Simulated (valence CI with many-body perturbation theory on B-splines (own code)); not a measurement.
## Am V: E2, M1 decay

Computed by configuration interaction combined with many-body perturbation theory (CI+MBPT): five valence electrons over a frozen Dirac-Fock core [Rn], radial functions for each j: 7 s, 7 p, 7 d, 7 f, 4 g, 2 h, with the one-electron correlation potential Σ1 (screened to all orders), the two-electron term Σ2, the three-electron term Σ3, Breit, model QED; the open f shell's mean field enters the energy denominators; selected single and double excitations, second order for the rest, scaled by the run's own slope (own B-spline code, finite nucleus).

With an open or low-lying f shell, different configurations can be misplaced against each other by up to about 5,000 cm⁻¹. No measured levels were compared; by estimate terms of the open shell hold to a few per cent of their energy, and close levels can change places. Core correlation moves these levels by up to 3400 cm⁻¹, and in measured spectra 5 to 20 % of such shifts remained as error; rates that hang on mixing are uncertain with them. Not all symmetries were solved, so the list stops early. Among the levels kept, up to 640 cm⁻¹ of a level comes from second order outside the variational space, and about a tenth of that is noise between levels of different J, which matters for small intervals. Only levels of the ground parity were solved; by the run's estimate the other parity begins above the list, which can be wrong where configurations are misplaced.

Lines 1 to 13 of 13 in falling wavelength, among levels below 1.894 eV, chosen from the decays that carry over 1 % of a level's rate. Wavelengths and rates use the calculated energies, so an error of 2000 cm⁻¹ moves a line at 26040 Å by 52 % and its rate by three times that or more. Electric multipoles are in the length gauge, E1 and E2 with the static RPA response of the core. S is in atomic units (e²a₀⁴ for E2 and M2, e²a₀⁶ for E3), for M1 in squared Bohr magnetons. Weak lines are less certain than strong ones. Lines between different terms over intervals too small for the method are left out, as are lines whose strength nearly cancels. Intervals below about 2000 cm⁻¹, as at the head of this list, are uncertain by tens of per cent. The highest levels of a list are the least certain.

Names give the largest LS component (configuration and term), which can be under half, so a name can repeat, a term be missing and a line seem to break the LS rules; names also repeat where a configuration has a term twice.

| λ vac (Å) | Upper | Lower | Type | A (s⁻¹) | S (a.u.) |
| --- | --- | --- | --- | --- | --- |
| 3.444e+05 | 5f⁵ ⁶F°_1/2 | 5f⁵ ⁶F°_3/2 | M1 | 3.18e-03 | 9.62e+00 |
| 38510 | 5f⁵ ⁶H°_13/2 | 5f⁵ ⁶H°_11/2 | M1 | 1.11e+00 | 3.30e+01 |
| 31830 | 5f⁵ ⁶H°_11/2 | 5f⁵ ⁶H°_9/2 | M1 | 2.66e+00 | 3.81e+01 |
| 26640 | 5f⁵ ⁶F°_7/2 | 5f⁵ ⁶F°_5/2 | M1 | 3.03e+00 | 1.70e+01 |
| 26530 | 5f⁵ ⁶H°_9/2 | 5f⁵ ⁶H°_7/2 | M1 | 4.86e+00 | 3.37e+01 |
| 26040 | 5f⁵ ⁶F°_7/2 | 5f⁵ ⁶H°_9/2 | M1 | 1.32e-01 | 6.93e-01 |
| 25930 | 5f⁵ ⁶F°_5/2 | 5f⁵ ⁶H°_7/2 | M1 | 1.71e-01 | 6.62e-01 |
| 23000 | 5f⁵ ⁶H°_7/2 | 5f⁵ ⁶H°_5/2 | M1 | 5.70e+00 | 2.06e+01 |
| 13140 | 5f⁵ ⁶F°_7/2 | 5f⁵ ⁶H°_7/2 | M1 | 1.46e+00 | 9.82e-01 |
| 12190 | 5f⁵ ⁶F°_5/2 | 5f⁵ ⁶H°_5/2 | M1 | 6.10e+00 | 2.46e+00 |
| 12020 | 5f⁵ ⁶F°_3/2 | 5f⁵ ⁶H°_5/2 | M1 | 2.04e+00 | 5.25e-01 |
| 11610 | 5f⁵ ⁶F°_1/2 | 5f⁵ ⁶H°_5/2 | E2 | 7.41e-04 | 2.80e-01 |
| 8364 | 5f⁵ ⁶F°_7/2 | 5f⁵ ⁶H°_5/2 | M1 | 7.83e-02 | 1.36e-02 |

Cost: the run behind this took 40 min of wall time on one thread of Intel Xeon at 2.3 GHz. The host was shared with other jobs.
